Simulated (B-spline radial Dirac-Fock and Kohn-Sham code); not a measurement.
**Form factor and incoherent scattering function of Sg⁶⁶⁺**

System: seaborgium as Sg⁶⁶⁺, configuration [Kr] 4d4 (predicted ground configuration).

Input of the calculation (task.json; shells as n, l, electrons):

```json
{"items": [{
  "Z": 106,
  "q": 66,
  "cfg": [[1, 0, 2], [2, 0, 2], [2, 1, 6], [3, 0, 2], [3, 1, 6], [3, 2, 10], [4, 0, 2], [4, 1, 6], [4, 2, 4]],
  "A": 269,
  "rrms": 5.9666,
  "do": ["scatter"],
  "s": [0.0, 0.05, 0.1, 0.15, 0.2, 0.25, 0.3, 0.35, 0.4, 0.45, 0.5, 0.6, 0.7, 0.8, 0.9, 1.0, 1.1, 1.2, 1.4, 1.6, 1.8, 2.0, 2.5, 3.0, 3.5, 4.0, 5.0, 6.0],
  "pz": [0, 0.1, 0.15, 0.21, 0.31, 0.45, 0.66, 0.96, 1.4, 2.0, 3.0, 4.3, 6.3, 9.2, 13.0, 20.0, 28.0, 42.0, 60.0, 88.0, 130.0],
  "hv_scatter": [1000, 5000, 8047.8, 17479.3, 30000, 50000, 100000, 200000]
}]}
```

Command: `python xray_run.py task.json out`

The computed values come from a radial B-spline solver: relativistic Hartree-Fock (Dirac-Fock) wave functions, averaged over the configuration. f₀ is the Fourier transform of the spherical electron density, S the Waller-Hartree incoherent function, and s = sin θ/λ.

```csv
s (Å⁻¹),f₀,S
0,40.000,0.000
0.05,39.979,0.019
0.1,39.915,0.077
0.15,39.810,0.173
0.2,39.663,0.305
0.25,39.475,0.474
0.3,39.247,0.677
0.35,38.982,0.912
0.4,38.679,1.179
0.45,38.340,1.474
0.5,37.968,1.795
0.6,37.130,2.506
0.7,36.180,3.292
0.8,35.138,4.134
0.9,34.021,5.012
1,32.848,5.911
1.1,31.639,6.816
1.2,30.411,7.716
1.4,27.964,9.471
1.6,25.619,11.141
1.8,23.453,12.713
2,21.513,14.188
2.5,17.682,17.460
3,15.007,20.144
3.5,12.980,22.317
4,11.261,24.133
5,8.432,27.132
6,6.536,29.543
```

f₀ starts at the number of electrons, 40, and has fallen to half at s ≈ 2.20 Å⁻¹. The sum of ⟨r²⟩ over the electrons is 1.153 bohr².
